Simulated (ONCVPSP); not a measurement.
## Building the ONCV potential for calcium (PBE, scalar-relativistic).

| Property | Result |
| --- | --- |
| Element | Ca (Z = 20) |
| Generator | ONCVPSP 4.0.1 |
| Type | optimised norm-conserving Vanderbilt (ONCV) |
| Functional | PBE |
| Relativity | scalar-relativistic |
| Frozen core | [Ne] |
| Valence charge | 10 |
| Reference configuration | 3s2 3p6 4s1 (charge +1) |
| Partial waves | 3s+4s: rc 2.10 bohr, ncon 4, nbas 7, qcut 7.2 1/bohr, 2 projectors; 3p: rc 1.95 bohr, ncon 4, nbas 8, qcut 7.6 1/bohr, 3 projectors, debl 2.3 Ha; d scattering state at 0.03 Ha: rc 2.15 bohr, ncon 4, nbas 9, qcut 4.9 1/bohr, 2 projectors, debl 3.6 Ha |
| Local potential | polynomial inside 1.25 bohr (lpopt 5, dvloc0 0 Ha) |
| Core correction | Teter function, fcfact 5.25, rcfact 1.05 |

In the d channel the program set the typed energies aside and used -0.306, 3.294 Ha.

All-electron outer shells of the reference configuration (PBE, scalar-relativistic, ld1.x):

| shell | level (eV) | outermost node (bohr) | outermost maximum (bohr) |
| --- | --- | --- | --- |
| 3s | -53.99 | 0.45 | 0.99 |
| 3p | -34.88 | 0.42 | 1.04 |
| 4s | -8.96 | 1.42 | 3.13 |

Results:

```
Cutoffs needed             : 15 Ha and 19 Ha (the cutoffs (Ha) at which the residual kinetic energy of the hardest occupied pseudo-wave falls to 1 and 0.1 mHa per electron) The cutoffs count occupied waves only; projector 2 of the d channel, the hardest unoccupied one, needs 82 Ha at the loose tolerance.
Ghost test                 : no bound ghost flagged; no localised positive-energy state flagged
Largest excitation error   : +13 meV (all-electron minus pseudo) for 3s2 3p6 3d0.5 4s1.5, out of 4 test configurations
rms error of d²Exc/dni dnj : 1.98 mHa without and 0.64 mHa with the model core
```

Generation and tests took about 3.8 s on one core of a shared server CPU.
